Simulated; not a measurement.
Reactions of `N[SiH](O)[SiH2]F`.

Calculated with an electronic-structure code (gas phase, PBE0-D4/def2-TZVP geometries, no zero-point term in ΔE). CCSD(T)/CBS is the MP2 limit (def2-TZVPP, def2-QZVPP) plus CCSD(T) − MP2 in def2-TZVPP, frozen cores. DFT in def2-TZVPP. def2 core potentials past Kr. For Ge, I, In, Ta, Te outer-core shells are correlated without core-valence functions, which leaves a few kJ/mol of doubt a bond. Scalar relativity is left out up to krypton. Each species was taken in one conformer, which may not be the lowest.

| reaction | r2SCAN-D4 (kJ/mol) | ωB97X-V (kJ/mol) |
| --- | --- | --- |
| `N[SiH](O)[SiH2]F` + `[NH2][InH][NH2]` → `N[SiH2][SiH2]F` + `[NH2][In]([NH2])[OH]` | 86 | 85 |
| `N[SiH](O)[SiH2]F` + `B[SiH](B)F` → `B[SiH](N)[SiH2]F` + `B[SiH](O)F` | 0 | -2 |
| `N[SiH](O)[SiH2]F` + `C[S][AlH2]` → `F[SiH2][S][AlH2]` + `C[SiH](N)O` | -158 | -153 |
| `N[SiH](O)[SiH2]F` + `[NH2][Ta](=[O])([OH])[OH]` → `N[SiH2][SiH](N)O` + `[O]=[Ta]([OH])([OH])[F]` | -17 | -17 |
| `N[SiH](O)[SiH2]F` + `[I][Al]1[CH2][CH2]1` → `O[SiH](I)[SiH2]F` + `[NH2][Al]1[CH2][CH2]1` | 34 | 33 |
| `N[SiH](O)[SiH2]F` + `CCS` → `F[SiH2]CS` + `C[SiH](N)O` | -64 | -61 |
| `N[SiH](O)[SiH2]F` + `[NH2][GeH2][NH][SiH](N)F` → `N[Si@H](O)N[Si@@H](N)F` + `[NH2][GeH2][SiH2]F` | -80 | -73 |
| `N[SiH](O)[SiH2]F` + `CNC[TeH]` → `CN[SiH](N)O` + `F[SiH2]C[TeH]` | -164 | -161 |
| `N[SiH](O)[SiH2]F` + `N[SiH2][S][GeH3]` → `N[SiH2]S[SiH](N)O` + `F[SiH2][GeH3]` | -72 | -64 |
| `N[SiH](O)[SiH2]F` + `ClB1CO1` → `O[SiH](Cl)[SiH2]F` + `NB1CO1` | -70 | -70 |

**Question.** Give the CCSD(T)/CBS values in the same order. (Estimate.)

**Answer.** Computed: 78, -3, -160, -7, 34, -66, -76, -171, -68, -67 kJ/mol.

Largest T1 diagnostic: 0.020, for `[O]=[Ta]([OH])([OH])[F]`.

Wall times of runs on species here (6 to 15 atoms): PBE0-D4/def2-TZVPP single point (30 runs), 1.4 to 19 s each on 2 to 4 threads, plus one NVIDIA H100 GPU for 3 of the runs; PBE0-D4/def2-TZVP vibrational analysis (21 runs), 50 s to 7.2 min each on 2 to 4 threads. They ran on various AMD EPYC, Arm Neoverse and Intel Xeon processors (where recorded). Some hosts and some GPUs were shared, and the program was a development build.
